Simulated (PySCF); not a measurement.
BeCl$_{2}$, triplet, at a GFN2-xTB geometry (such geometries of metal compounds can be far from the true shape) (a higher spin typed on purpose: for a closed-shell molecule this is an excited state), atoms displaced at random by about 0.03 Å a coordinate.

The PySCF input:
```python
from pyscf import gto, scf

mol = gto.M(
    atom='''
Be    0.858837   -0.729682    0.729719
Cl    0.823353    0.299513   -0.983823
Cl   -1.048887   -0.129152    0.787347
''',
    basis='6-31g',
    charge=0,
    spin=2,
    verbose=4,
)

mf = scf.UHF(mol)
mf.kernel()
g = mf.nuc_grad_method()
grad = g.kernel()
```

Q: What does this run give for the number of basis functions, total energy, nuclear repulsion energy?

A: 
The number of basis functions comes out as 35 and the total energy is -933.5467 Eh. The nuclear repulsion energy comes out as 94.5185 Eh.

The total energy belongs to the triplet state on which the SCF converged, which isn't shown to be the lowest triplet. The other two values don't depend on the electronic state.
